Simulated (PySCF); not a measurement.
Intended: CH3Cl2Si, charge +1, singlet, geometry from GFN2-xTB (a state made from the parent by changing its charge), PBE0/6-31G, IEF-PCM(water) (PySCF).

The PySCF input:
```python
from pyscf import gto, scf, dft, solvent

mol = gto.Mole()
mol.atom = '''
    C    -2.07814890   -0.50496965    0.01699818
    Si   -0.25351002   -0.06569968    0.00060308
    Cl    1.09591487   -1.47176341   -0.00434729
    Cl    0.28297339    1.80842910   -0.00660110
    H    -2.54263987   -0.24672193    0.97188308
    H    -2.24839110   -1.57065844   -0.14780349
    H    -2.63203576    0.04367733   -0.74838923
'''
mol.basis = '6-31g'
mol.charge = 1
mol.verbose = 4
mol.build()

mf = dft.RKS(mol)
mf.xc = 'pbe0'
mf = mf.PCM()
mf.with_solvent.method = 'IEF-PCM'
mf.with_solvent.eps = 1.78
mf.kernel()
```

Output, abridged:

```
PySCF version 2.14.0

[INPUT] verbose = 4
[INPUT] num. atoms = 7
[INPUT] num. electrons = 56
[INPUT] charge = 1
[INPUT] spin (= nelec alpha-beta = 2S) = 0
[INPUT] symmetry False subgroup None
[INPUT] Mole.unit = angstrom
[INPUT] Symbol           X                Y                Z      unit          X                Y                Z       unit  Magmom
[INPUT]  1 C     -2.078148900000  -0.504969650000   0.016998180000 AA   -3.927132267066  -0.954254339717   0.032121904816 Bohr   0.0
[INPUT]  2 Si    -0.253510020000  -0.065699680000   0.000603080000 AA   -0.479064507633  -0.124154401672   0.001139656031 Bohr   0.0
[INPUT]  3 Cl     1.095914870000  -1.471763410000  -0.004347290000 AA    2.070978960138  -2.781229765056  -0.008215187484 Bohr   0.0
[INPUT]  4 Cl     0.282973390000   1.808429100000  -0.006601100000 AA    0.534742207640   3.417435714694  -0.012474271121 Bohr   0.0
[INPUT]  5 H     -2.542639870000  -0.246721930000   0.971883080000 AA   -4.804892987700  -0.466236876624   1.836592846299 Bohr   0.0
[INPUT]  6 H     -2.248391100000  -1.570658440000  -0.147803490000 AA   -4.248843399910  -2.968114286837  -0.279308116355 Bohr   0.0
[INPUT]  7 H     -2.632035760000   0.043677330000  -0.748389230000 AA   -4.973826736461   0.082538191552  -1.414250679274 Bohr   0.0

nuclear repulsion = 263.630973439827
number of shells = 32
number of NR pGTOs = 172
number of NR cGTOs = 54
basis = 6-31g
ecp = {}

******** <class 'pyscf.solvent._attach_solvent.PCMRKS'> ********
method = PCMRKS
initial guess = minao
damping factor = 0
level_shift factor = 0
DIIS = <class 'pyscf.scf.diis.CDIIS'>
diis_start_cycle = 1
diis_space = 8
diis_damp = 0
SCF conv_tol = 1e-09
SCF conv_tol_grad = None
SCF max_cycles = 50
direct_scf = True
direct_scf_tol = 1e-13
XC library pyscf.dft.libxc version 7.1.2
    S. Lehtola, C. Steigemann, M. J. T. Oliveira, and M. A. L. Marques,  SoftwareX 7, 1–5 (2018)
XC functionals = pbe0
    C. Adamo and V. Barone,  J. Chem. Phys. 110, 6158 (1999)
    M. Ernzerhof and G. E. Scuseria,  J. Chem. Phys. 110, 5029 (1999)
radial grids:
    Treutler-Ahlrichs [JCP 102, 346 (1995); DOI:10.1063/1.469408] (M4) radial grids

becke partition: Becke, JCP 88, 2547 (1988); DOI:10.1063/1.454033
pruning grids: <function nwchem_prune>
grids dens level: 3
symmetrized grids: False
atomic radii adjust function: <function treutler_atomic_radii_adjust>
small_rho_cutoff = 0
******** <class 'pyscf.solvent.pcm.PCM'> (In testing) ********

WARN: PCM is an experimental feature. It is still in testing.
Features and APIs may be changed in the future.

lebedev_order = 29 (302 grids per sphere)
eps = 1.78
frozen = False
Set gradient conv threshold to 3.16228e-05
Initial guess from minao.
tot grids = 100488
PCM E_diel = -8.26735275692518e-05
Solvent Energy = -8.26735275692518e-05
init E= -1249.76694613067
  HOMO = -0.372099668020952  LUMO = -0.0883511022412391  gap/eV = 7.72119
PCM E_diel = -0.0475592998000782
Solvent Energy = -0.0475592998000782
cycle= 1 E= -1248.89126349813  delta_E= 0.876  |g|= 0.464  |ddm|= 2.55
  HOMO = -0.493020527252297  LUMO = -0.313780613559096  gap/eV = 4.87737
PCM E_diel = -0.0380247476057169
Solvent Energy = -0.0380247476057169
cycle= 2 E= -1248.8720917537  delta_E= 0.0192  |g|= 0.558  |ddm|= 1.82
  HOMO = -0.50779533024756  LUMO = -0.256687234125802  gap/eV = 6.83300
PCM E_diel = -0.0414690689349285
Solvent Energy = -0.0414690689349285
cycle= 3 E= -1248.98551591878  delta_E= -0.113  |g|= 0.0474  |ddm|= 0.945
  HOMO = -0.49937240143679  LUMO = -0.248725292767775  gap/eV = 6.82046
PCM E_diel = -0.0411923957016029
Solvent Energy = -0.0411923957016029
cycle= 4 E= -1248.98612156842  delta_E= -0.000606  |g|= 0.0185  |ddm|= 0.0878
  HOMO = -0.498228075338677  LUMO = -0.247116015739206  gap/eV = 6.83311
PCM E_diel = -0.0413143810416145
Solvent Energy = -0.0413143810416145
cycle= 5 E= -1248.98621622119  delta_E= -9.47e-05  |g|= 0.00484  |ddm|= 0.0263
  HOMO = -0.498917130342499  LUMO = -0.247778425409125  gap/eV = 6.83383
PCM E_diel = -0.0412871093210685
Solvent Energy = -0.0412871093210685
cycle= 6 E= -1248.98622318672  delta_E= -6.97e-06  |g|= 0.000181  |ddm|= 0.00596
  HOMO = -0.498896399143952  LUMO = -0.247753202632843  gap/eV = 6.83395
PCM E_diel = -0.0412863667179506
Solvent Energy = -0.0412863667179506
cycle= 7 E= -1248.98622320548  delta_E= -1.88e-08  |g|= 3.02e-05  |ddm|= 0.000447
  HOMO = -0.498899794079477  LUMO = -0.247756907596844  gap/eV = 6.83395
PCM E_diel = -0.0412864673788097
Solvent Energy = -0.0412864673788097
cycle= 8 E= -1248.9862232058  delta_E= -3.22e-10  |g|= 1.74e-05  |ddm|= 8.09e-05
  HOMO = -0.498899154774216  LUMO = -0.247757102175393  gap/eV = 6.83392
PCM E_diel = -0.0412864554497372
Solvent Energy = -0.0412864554497372
Extra cycle  E= -1248.98622320573  delta_E= 6.68e-11  |g|= 2.27e-05  |ddm|= 6.31e-05
converged SCF energy = -1248.98622320573
```

Question: What went wrong, and how is it mended?

Answer: The optical dielectric constant of water was typed for the static one. The run ends without an error, but with the wrong result: -1248.98622 Eh against -1249.03990 Eh for the correct input (33.68 kcal/mol). Mend: 78.3553.
```diff
 mf.with_solvent.method = 'IEF-PCM'
-mf.with_solvent.eps = 1.78
+mf.with_solvent.eps = 78.3553
 mf.kernel()
```
